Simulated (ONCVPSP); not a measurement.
# How hard is this helium ONCV potential?

He (Z = 2), optimised norm-conserving Vanderbilt (ONCV), made with ONCVPSP 4.0.1 (PBE, scalar-relativistic). Core none, reference 1s2. Waves: 1s: rc 0.85 bohr, ncon 3, nbas 6, qcut 16.5 1/bohr, 2 projectors, debl 3.6 Ha; p scattering state at 0.29 Ha: rc 0.85 bohr, ncon 4, nbas 9, qcut 9.7 1/bohr, 2 projectors, debl 2.2 Ha. Local part: polynomial inside 0.55 bohr (lpopt 5, dvloc0 4 Ha). Core correction: none.

For each optimised wave give the share of its norm inside rc, the residual kinetic energy above qcut (Ha) and the cutoffs (Ha) for errors of 10, 1, 0.1 and 0.01 mHa per electron.

```tsv
wave	norm inside rc	residual KE	10 mHa	1 mHa	0.1 mHa	0.01 mHa
1s	0.528	3.7e-09	37.1	58.7	77.8	93.9
s projector 2	0.067	3.8e-09	31.3	54.7	76.3	94.5
p projector 1	0.009	5.9e-07	1.7	6.3	16.8	30.7
p projector 2	0.079	1.2e-05	8.7	21.5	35.2	48.1
```

The occupied waves need 59 Ha and 78 Ha for 1 and 0.1 mHa. Rows with under 1 % of the norm inside rc give no meaningful cutoff.

Timing: the ONCVPSP run behind this took 2.1 s of wall time on one thread (processor not recorded).
